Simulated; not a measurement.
All-electron atom: Np19+ in [Xe] 4f14 5d6. Calculated with a radial shooting solver on a logarithmic mesh with Libxc functionals: scalar-relativistic Kohn-Sham, exchange-only LDA, spin-polarised, spherical densities, point nucleus; open shells are filled with parallel spins first (spin-orbit coupling, left out, can overturn this in heavy ions).

Unscreened Slater integrals over Kohn-Sham orbitals (cm^-1). They are taken over the spin-up orbitals.

integral    value
F0(5d,5d)  251280
F2(5d,5d)  134250
F4(5d,5d)   92603
F0(5d,5p)  263950
F2(5d,5p)  139910
G1(5d,5p)  175530
G3(5d,5p)  111740
F0(5d,5s)  274350
G2(5d,5s)  125860
F0(5p,5p)  279610
F2(5p,5p)  151280
F0(5p,5s)  292850
G1(5p,5s)  194690
F0(5s,5s)  309220

Derived for the open shells (J is the average intra-shell exchange parameter used in DFT+U). 5d: Racah B = F2/49 - 5 F4/441 = 1690 cm^-1, C = 35 F4/441 = 7349 cm^-1, C/B = 4.35, F4/F2 = 0.690, J = (F2 + F4)/14 = 16200 cm^-1.

Cost: the run behind this took 0.3 s on one thread (processor not recorded).
